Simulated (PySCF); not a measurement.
**Static response to an electric field**

Compound: C3H12Si2.
SMILES with atom numbers: `[CH3:1][CH2:2][SiH2:3][CH2:4][SiH3:5]` (hydrogens: H6, H7, H8 on C1; H9, H10 on C2; H11, H12 on Si3; H13, H14 on C4; H15, H16, H17 on Si5)

Cartesian coordinates in Å at the GFN2-xTB, normal-mode sample at 300 K level; atoms count from 1:
```
atom  x, y, z in Å
C1    -2.5937    0.5777    0.0001
C2    -1.7646   -0.7720    0.2916
Si3   -0.0437   -0.6592   -0.5319
C4     1.1465    0.2368    0.5749
Si5    2.9609    0.3074    0.2151
H6    -3.6507    0.3487    0.3189
H7    -2.6557    0.8637   -1.0918
H8    -2.1226    1.5148    0.4410
H9    -2.1698   -1.6602   -0.2293
H10   -1.7170   -1.0999    1.3522
H11   -0.2912   -0.1622   -1.9062
H12    0.6126   -1.9878   -0.8133
H13    1.2253   -0.2712    1.6262
H14    0.7138    1.1814    0.9421
H15    3.5652   -1.0367    0.5796
H16    3.4129    1.4151    1.1065
H17    3.4858    0.5759   -1.2074
```

Level: wB97X-D/def2-SVPD (PySCF), static field, nuclei fixed, core orbitals frozen in the response. The polarisability tensor in these axes (au):

```
x   113.08   0.62  -0.07
y     0.62  87.17   1.40
z    -0.07   1.40  86.36
```

Task: Diagonalise the tensor; give its mean and Δα, where Δα² is half the sum of the squared differences of the eigenvalues.

Result: Principal values 85.30, 88.22 and 113.09 au; mean 95.54 au = 14.16 Å³ = 15.75 × 10⁻⁴⁰ C²·m²/J; Δα = 26.46 au (28 % of the mean).

Task: What is the dipole moment, and where does it point?

Result: (-1.20, 0.36, 0.79) D, 1.49 D in size, pointing from the negative to the positive side. Measured along this direction, the outermost atoms are H17 at the negative end and H6 at the positive end.

Task: Refractivity n − 1 of an ideal gas of it at 500 K and 1 atm, from the electronic α?

Result: N = p/kT = 1.4678 × 10¹⁹ cm⁻³, so n − 1 = 2π × N × 14.16 × 10⁻²⁴ cm³ = 1306 × 10⁻⁶ at long wavelengths, for an ideal gas.

Task: Rayleigh depolarisation ratio (linearly polarised light, static tensor)?

Result: ρ = 3Δα²/(45ᾱ² + 4Δα²) = 2100.2/(410727 + 2800.3) = 0.00508.

Task: Find the Langevin capture rate constant for O2+ (31.990 u) meeting this molecule (104.048 u), k = 2.342 × 10⁻⁹ cm³/s × √(α in Å³ / reduced mass in u).

Result: The reduced mass is 24.47 u, so k = 1.78 × 10⁻⁹ cm³/s. The formula leaves out the permanent dipole, which adds to the capture rate.

Task: Molar refractivity from α?

Result: Lorentz–Lorenz: R = (4π/3)N_A α = 2.5225 cm³/(mol·Å³) × 14.16 Å³ = 35.7 cm³/mol, in the limit of long wavelengths.

Task: How large is μ²/3kT at 273 K beside α?

Result: In Gaussian units μ²/3kT = 19.54 Å³ against 14.16 Å³, a ratio of 1.38; the Debye molar polarisation (4π/3)N_A(α + μ²/3kT) is 85.0 cm³/mol, leaving out the vibrational part.

This is a thermally displaced structure (GFN2-xTB, normal-mode sample at 300 K), isolated molecule.

Cost: the TDDFT wB97X-D/def2-SVPD run behind this (17 atoms in its input) took 30 s (wall time) on one thread of Intel Xeon Platinum 8488C, with a peak memory of 0.9 GiB. The host was shared with other jobs, which can slow a run.
